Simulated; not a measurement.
Initial-state core-level shifts of neutral nobelium when its valence configuration changes from [Rn] 5f14 7s2. Calculated with a radial shooting solver on a logarithmic mesh with Libxc functionals: Dirac Kohn-Sham, BLYP, spin-unpolarised, spherical densities, finite nucleus; open shells fill j = l - 1/2 first; Fermi nuclear charge, rms radius 5.9 fm (estimated from 0.836 A^(1/3) + 0.57 fm). Shifts are changes of the shell-averaged eigenvalues in eV (positive: less bound); the change of the density at the nucleus, which sets a Mossbauer isomer shift, is in e/bohr^3, on a base of 1.45e+07.

valence                        2p       3p       3d       4s  density at nucleus
5f14 6d0.5 7s1.5           -0.053   -0.055   -0.054   -0.055                -150
5f14 7s1.5 7p0.5           -0.723   -0.718   -0.718   -0.719                -118
5f14 6d1 7s1               -0.107   -0.111   -0.108   -0.110                -300
5f13.5 6d0.5 7s1.5 7p0.5   -3.519   -3.672   -3.667   -3.674                 +24
5f14 7s1 7p1               -1.389   -1.379   -1.379   -1.382                -249
5f13 6d1 7s2               -5.666   -6.001   -5.991   -5.997                +314
5f13 7s2 7p1               -7.898   -8.209   -8.205   -8.207                +446
5f13.5 6d1 7s1.5           -2.694   -2.854   -2.848   -2.855                 -15
5f12 7s2 7p2              -16.404  -17.104  -17.094  -17.067                +966

Run times: 10 timed runs behind this took 0.21 to 0.25 s of wall time each (median 0.23 s), on one thread (processor not recorded).
